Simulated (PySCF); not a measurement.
Screening by computed properties: pick the candidate that meets the target.

Each SMILES stands for a single optimised conformer of the isolated species, non-relativistic unless stated; the electronic structure was computed with PySCF and density fitting.

The conformers computed, where there is a choice (atom-mapped SMILES and torsion angles):
- `[NH2:1][CH2:2][CH2:3][CH2:4][SH:5]`: N1–C2–C3–C4 -62°, C2–C3–C4–S5 -179°, H–N1–C2–C3 174°, H–N1–C2–C3 -66°, H–S5–C4–C3 -62°
- `[CH3:1][N:2]([CH3:3])[c:4]1[cH:5][cH:6][cH:7][cH:8][cH:9]1`: C1–N2–C4–C5 14°
- `[CH:1]#[C:2][C@@:3]([CH3:4])([CH2:5][CH2:6][CH3:7])[NH:8][SiH3:9]`: C2–C3–C5–C6 64°, C3–C5–C6–C7 -178°, C2–C3–N8–Si9 167°
- `[CH2:1]=[CH:2][Si:3]1([C:4](=[CH2:5])[F:6])[SiH2:7][O:8][SiH2:9]1`: C1–C2–Si3–C4 176°, C2–Si3–C4–C5 -5°
- `[CH3:1][C:2]([CH3:3])([CH3:4])[c:5]1[cH:6][o:7][c:8]([SiH3:9])[cH:10]1`: C1–C2–C5–C6 -119°

Task: Wanted: dipole moment below 2.5 D (PBE0/pcSseg-1) and HOMO energy below -6 eV (PBE0/pcSseg-1), at GFN2-xTB geometries. Which candidate meets both?
A. `NCCCS`
B. `Fc1cccc(F)c1F`
C. `C(C[C@](C#C)(N[SiH3])C)C`
D. `CN(C)c1ccccc1`

Result: C. Computed values:
| species | dipole moment | HOMO energy |
| --- | --- | --- |
| C(C[C@](C#C)(N[SiH3])C)C | 0.80 D | -6.84 eV |
| CN(C)c1ccccc1 | 2.07 D | -5.53 eV |
| Fc1cccc(F)c1F | 2.91 D | -7.73 eV |
| NCCCS | 3.12 D | -6.45 eV |

Task: Wanted: smallest rotational constant between 0.6 GHz and 0.96 GHz (GFN2-xTB) and HOMO–LUMO gap above 6.7 eV (PBE0/pcSseg-1), at GFN2-xTB geometries. Which candidate meets both?
A. `C(C[C@](N[SiH3])(C)C#C)C`
B. `c1ccc(N(C)C)cc1`
C. `C=C[Si]1(C(=C)F)[SiH2]O[SiH2]1`
D. `NCCCS`
E. `Fc1cccc(F)c1F`
F. `CC(C)(C)C1=COC([SiH3])=C1`

Result: A. Computed values:
```csv
species,smallest rotational constant,HOMO–LUMO gap
CC(C)(C)C1=COC([SiH3])=C1,0.538 GHz,6.46 eV
C=C[Si]1(C(=C)F)[SiH2]O[SiH2]1,0.640 GHz,5.95 eV
C(C[C@](N[SiH3])(C)C#C)C,0.742 GHz,7.54 eV
c1ccc(N(C)C)cc1,0.931 GHz,5.66 eV
Fc1cccc(F)c1F,0.998 GHz,7.03 eV
NCCCS,1.475 GHz,7.26 eV
```

Time and hardware: 6 timed runs behind this (PBE0/pcSseg-1 NMR shielding; inputs of 12 to 24 atoms) took 18 s to 2.6 min of wall time each (median 79 s), on one thread of Arm Neoverse N1 or Intel Xeon at 2.5 GHz (where recorded). Some hosts were shared, so the times are rough.
